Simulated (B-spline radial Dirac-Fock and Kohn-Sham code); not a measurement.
# Scattering functions of Sg⁹¹⁺

System: the Sg⁹¹⁺ ion in the configuration [Ne] 3s2 3p3 (predicted ground configuration).

Level of theory: Dirac-Fock densities; a radial B-spline solver. f₀ is the Fourier transform of the spherical electron density, S the Waller-Hartree incoherent function, and s = sin θ/λ.

```
s (Å⁻¹)      f₀      S
      0  15.000  0.000
   0.09  14.994  0.007
   0.11  14.992  0.011
   0.13  14.988  0.015
   0.16  14.982  0.023
    0.2  14.972  0.035
   0.24  14.960  0.051
    0.3  14.938  0.079
   0.36  14.911  0.113
   0.44  14.867  0.168
   0.54  14.801  0.252
   0.67  14.695  0.383
   0.82  14.548  0.565
      1  14.337  0.822
   1.23  14.018  1.201
    1.5  13.584  1.702
   1.84  12.964  2.385
   2.26  12.129  3.254
   2.77  11.080  4.267
   3.39   9.858  5.361
   4.16   8.540  6.480
   5.09   7.306  7.547
   6.24   6.217  8.600
```

f₀ starts at the number of electrons, 15, and has fallen to half at s ≈ 4.94 Å⁻¹. The sum of ⟨r²⟩ over the electrons is 0.09384 bohr².

Values without a named source are computed, but for edge energies of neutral atoms, which are taken from tables.
